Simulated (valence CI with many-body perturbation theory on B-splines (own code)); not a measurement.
Ra80+ in brief

Computed by configuration interaction combined with many-body perturbation theory (CI+MBPT): six valence electrons over a frozen Dirac-Fock core [He], a basis of 9 s, 9 p, 8 d, 6 f, 3 g, 1 h functions for each j, with the one-electron correlation potential Σ1 (screened to all orders), the two-electron term Σ2, the three-electron term Σ3, Breit, model QED; selected single and double excitations, second order for the rest, scaled by the run's own slope (own B-spline code, finite nucleus).

The last digits are not significant, and no measured levels were compared; by estimate large intervals hold to a few tenths of a per cent, small ones and those within an open d or f shell to about a per cent. Among the levels kept, up to 1900 cm⁻¹ of a level comes from second order outside the variational space, and about a tenth of that is noise between levels of different J, which matters for small intervals.

Levels are named by their leading jj configuration (3d3/2^4 stands for four electrons in 3d with j = 3/2), which in mixed levels can hold well under half, so a name can repeat and another be missing.

Rates and lifetimes use the calculated energies. Strong lines usually hold to 10 to 20 %, long lifetimes can be off by a factor of two.

(1) What is the ground level?

(2) Name the longest-lived excited levels whose lifetime is computed, and their main decay.

(3) How well does LS coupling describe the low levels?

(4) Where does the other parity begin?

(5) Among levels below 1192.9 Ry, which E1 lines absorb most strongly from the ground level?

Results:

(1) (2s^2 2p1/2^2 2p3/2^2) J=2, composition 67 % 2s2 2p4 3P + 33 % 2s2 2p4 1D, g = 1.286.

(2) (2s^2 2p1/2^2 2p3/2^2) J=0 at 5.8 Ry lives 6.58 ms, mostly by E2 to (2s^2 2p1/2^2 2p3/2^2) J=2; (2s^2 2p1/2 2p3/2^3) J=2 at 234.5 Ry lives 6.95 ps, mostly by M1 to (2s^2 2p1/2^2 2p3/2^2) J=2; (2s^2 2p1/2 2p3/2^3) J=1 at 233.2 Ry lives 3.09 ps, mostly by M1 to (2s^2 2p1/2^2 2p3/2^2) J=2.

(3) Among the lowest 20 levels the leading LS term, summed over configurations, holds 60 % on average. For single configurations the figures are 60 % in LS and 100 % in jj coupling. Terms mix most in the J = 2 level at 909.3 Ry, where the leading one holds 26 %.

(4) At (2s 2p1/2^2 2p3/2^3) J=2, 272.9 Ry.

(5) to (2s^2 2p1/2^2 2p3/2 3d5/2) J=3 at 0.09062 nm, f = 0.823; to (2s^2 2p1/2^2 2p3/2 3d5/2) J=2 at 0.09074 nm, f = 0.262; to (2s 2p1/2^2 2p3/2^2 3p1/2) J=3 at 0.07747 nm, f = 0.134.

Run time: the run behind this took 4.8 min (wall time) on one thread of Intel Xeon at 2.3 GHz. The host was shared, so the time is rough.
